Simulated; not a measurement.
C$_{2}$H$_{9}$AlO$_{2}$, closed shell: at a first-order saddle point.

The input file, in.yaml:

```yaml
crystal:
  periodic: [false, false, false]
  atoms:
    - {symbol: Al, position_ang: [0.200086, -0.418171, -0.160945]}
    - {symbol: C, position_ang: [0.332989, 1.598795, 0.489544]}
    - {symbol: C, position_ang: [-1.447600, -1.266735, 0.429891]}
    - {symbol: O, position_ang: [1.732560, -1.177861, -0.053797]}
    - {symbol: H, position_ang: [0.348652, 1.197962, -0.941466]}
    - {symbol: O, position_ang: [0.194923, 0.420626, -1.828348]}
    - {symbol: H, position_ang: [0.921642, 2.465461, 0.168148]}
    - {symbol: H, position_ang: [0.859993, 1.249323, 1.388053]}
    - {symbol: H, position_ang: [-0.651518, 1.960193, 0.791624]}
    - {symbol: H, position_ang: [-1.566633, -2.261984, -0.009915]}
    - {symbol: H, position_ang: [-2.326220, -0.678985, 0.148793]}
    - {symbol: H, position_ang: [-1.474974, -1.391053, 1.517052]}
    - {symbol: H, position_ang: [1.884384, -1.994591, 0.415561]}
    - {symbol: H, position_ang: [0.991718, 0.296920, -2.354194]}
basis:
  gaussian: {orbitals: STO-3G}
hamiltonian: {xc: pbe, dispersion: d4}
```

Launched with

```bash
dft run in.yaml --threads 8 --pin off --events-out ev --progress --plain --max-ram 19148MiB
```

The run's output:

```
Functional definition: PBE
  name "PBE"
  cite "Perdew, Burke & Ernzerhof, Phys. Rev. Lett. 77, 3865 (1996) doi:10.1103/PhysRevLett.77.3865"
  parent pbe
  parameter kappa = 0.804
  parameter beta = 0.06672455060314922
  exchange = pbe_x(kappa = kappa, mu = beta*pi^2/3)
  correlation = pbe_c(beta = beta)
503 factors; integrals over basis functions are off by at most 5.9e-5 eV
mean field evaluation 1: about -12735.2018 eV, gradient 3.2e1 eV
mean field evaluation 2: about -12728.5055 eV, gradient 6.0e1 eV
mean field evaluation 4: about -12738.4169 eV, gradient 3.3e0 eV
mean field evaluation 8: about -12738.3321 eV, gradient 5.8e-2 eV
mean field -12738.33211699 eV, -468.1250709477 hartree, gradient 2.8e-5 eV, S^2 0.000000; 0 other end points of the search recorded, 0 dependent functions left out
reference -12738.33214525 eV, -468.1250719862 hartree; 25, 25 occupied and 13, 13 virtual orbitals, 503 factors
Total energy: -12738.57874321 eV, -468.1341342941 hartree
```

The lines “mean field evaluation” count trial sets of orbitals through the whole run, from several starts and some on an approximate energy, so they need not fall steadily or lie above the final value.

The run took 1.4 s on 8 CPU threads of an Intel Xeon (shared host), with 0.62 GiB of host memory at its peak.
